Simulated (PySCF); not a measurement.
Species: perfluorooctasilacubane Si8F8 `F[Si]12[Si]3(F)[Si]4(F)[Si]1(F)[Si]1(F)[Si]2(F)[Si]3(F)[Si]41F`, charge 0, multiplicity 1, gas phase. Level: B3LYP-D3(BJ)/def2-SVP // PBE-D3(BJ)/def2-SVP (PySCF). B3LYP has the VWN-RPA correlation part, as in Gaussian. The geometry has D3 symmetry (within 0.05 Å) and had no frequency check at the DFT level, so a distortion to lower symmetry isn't ruled out. 1 Ha = 27.2114 eV.

```
charge state  geometry  total energy (Ha)
------------  --------  -----------------
parent          parent        -3113.90593
ion             parent        -3113.97458
ion                ion        -3114.01297
parent             ion        -3113.88078
```

The ion has one electron more. Take an electronic coupling of 10 meV between two like neighbours (an assumed value) and 200 K.

### Question
Work out the inner reorganisation energy for electron transfer by the four-point rule, the barrier, and the Marcus rate of self-exchange.

### Answer
Relaxation of the ion: E(ion at parent) − E(ion at ion) = 1045 meV. Relaxation of the parent: E(parent at ion) − E(parent at parent) = 684 meV. λ = 1729 meV, barrier λ/4 = 432 meV. With kT = 17.2 meV and ħ = 6.582 × 10⁻¹⁶ eV·s, k = (2π/ħ) t² (4πλkT)^(−1/2) exp(−λ/4kT) = 2.0 × 10^1 s⁻¹. The outer (medium) part of λ and nuclear tunnelling are left out. The geometries come from the level after //, so the two parts are single-point differences.
